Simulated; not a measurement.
Reactions of CH5FGeSSi (`F[Si]1([GeH3])CS1`).

Isolated molecules relaxed with PBE0-D4/def2-TZVP; ΔE leaves out vibrations. CBS: MP2 limit from def2 TZ/QZ plus the TZ coupled-cluster correction, frozen cores. This one scheme is used for every species, atoms too. DFT in def2-TZVPP. Open shells (•) are unrestricted, without spin–orbit coupling. Spin–orbit coupling would lower the free atoms: a little for C, F, S, Si; clearly for Ge. Bonds to Ge are less sure, by a few kJ/mol each and by 10 to 20 or more in all where they break to atoms, as the def2 sets lack core-valence functions. Scalar relativity is left out up to krypton. One conformer a species, not always the lowest.

| reaction | CCSD/CBS(def2) (kJ/mol) | ωB97M-V (kJ/mol) |
| --- | --- | --- |
| `F[Si]1([GeH3])CS1` + `OC(F)(F)F` → `FC(F)(F)[O][GeH3]` + `F[SiH]1CS1` | -13 | -14 |
| `F[Si]1([GeH3])CS1` + SiH₄ → `F[Si]1([SiH3])CS1` + GeH₄ | 16 | 16 |
| `F[Si]1([GeH3])CS1` + H₂O → `O[Si]1(F)CS1` + GeH₄ | -83 | -87 |
| `F[Si]1([GeH3])CS1` → C• + F• + Ge• + 5 H• + S• + Si• | 3314 | 3363 |
| `F[Si]1([GeH3])CS1` + H₂ → `F[SiH]1CS1` + GeH₄ | -3 | -2 |
| `F[Si]1([GeH3])CS1` + CH₃OH → `C[O][GeH3]` + `F[SiH]1CS1` | 0 | -1 |
| `F[Si]1([GeH3])CS1` + CH₄ → `C[Si]1(F)CS1` + GeH₄ | 14 | 10 |
| `F[Si]1([GeH3])CS1` + NH₃ → `N[Si]1(F)CS1` + GeH₄ | -48 | -50 |
| `F[Si]1([GeH3])CS1` + `C1=CN1` → `[GeH3][N]1C=C1` + `F[SiH]1CS1` | 37 | 38 |
| `F[Si]1([GeH3])CS1` → `[F][GeH]1[CH2][SiH2][S]1` | -78 | -78 |

Question: Give the CCSD(T)/CBS values in the same order. (Best estimate.)

Answer: the program gave: -11, 16, -79, 3372, 3, 1, 15, -45, 36, -78 kJ/mol.

Largest T1 diagnostic: 0.013, for `F[Si]1([SiH3])CS1`.

Wall-clock times of runs on species here (2 to 10 atoms): PBE0-D4/def2-TZVPP single point (19 runs), 0.05 to 5.5 s each; wB97M-V/def2-TZVPP single point (19 runs), 0.15 to 19 s each; PBE0-D4/def2-TZVP relaxation (19 runs), 0.15 to 55 s each; PBE0-D4/def2-TZVP vibrational analysis (16 runs), 0.15 s to 4.1 min each. They ran on 2 to 4 threads of various AMD EPYC, Arm Neoverse and Intel Xeon processors (where recorded). Some hosts were shared, so the times are rough. The program was a development build.
